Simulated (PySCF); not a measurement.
# Nd(HCOO)3 at several levels of theory

Computed with PySCF 2.14.0 (density fitting, no spin-orbit coupling) at the geometry relaxed with BP86:

```xyz
13
Nd(HCOO)3 (singlet in the valence; each metal's 4f electrons, 3 of them, lie in its core potential, out of spins and levels)
Nd    0.0000    0.0000    0.0000
O     2.1376    0.1346    1.1079
O     2.1376   -0.1346   -1.1079
C     2.7580    0.0000    0.0000
H     3.8788    0.0000    0.0000
O    -1.1853    1.7839    1.1079
O    -0.9522    1.9185   -1.1079
C    -1.3790    2.3885    0.0000
H    -1.9394    3.3591    0.0000
O    -0.9522   -1.9185    1.1079
O    -1.1853   -1.7839   -1.1079
C    -1.3790   -2.3885    0.0000
H    -1.9394   -3.3591    0.0000
```

```tsv
level	basis	state	HOMO (eV)	gap (eV)	charge on Nd1 (e)	population of f-type functions on Nd1 (polarisation alone where 4f lies in the core)	dipole about the centre of mass (D)	largest force component (eV/Å)
BP86	Nd lcecp-1-SVP with ECP49, O def2-SVP, C def2-SVP, H def2-SVP	singlet	-7.26	5.16	1.04	0.08	0.00	0.01
revPBE	the same	singlet	-7.08	5.17	1.05	0.08	0.00	0.17
PBE	the same	singlet	-7.15	5.13	1.01	0.08	0.00	0.11
r2SCAN	the same	singlet	-7.57	5.73	1.22	0.07	0.00	0.69
BP86	Nd lcecp-1-TZVP with ECP49, O def2-TZVP, C def2-TZVP, H def2-TZVP	singlet	-7.33	5.18	1.56	0.10	0.00	0.34
```

In the lcecp rows the 4f levels are missing from HOMO and gap, and the state counts the valence alone.

Charges are Mulliken's, which hang on the basis. The relaxation used the grid (50, 194), these runs (75, 302) or, all-electron (x2c bases, spin-free X2C Hamiltonian), (99, 590).

Task: What does M06-L with Nd lcecp-1-SVP with ECP49, O def2-SVP, C def2-SVP, H def2-SVP give here?

Result: state singlet, HOMO (eV) -7.52, gap (eV) 5.81, charge on Nd1 (e) 1.42, population of f-type functions on Nd1 (polarisation alone where 4f lies in the core) 0.07, dipole about the centre of mass (D) 0.00, largest force component (eV/Å) 0.89. Time: 16 s on 4 threads of Arm Neoverse V2, on a shared host, from an already converged density.

An lcecp potential fixes the number of 4f electrons, so in runs with it no electron can move into or out of that shell.
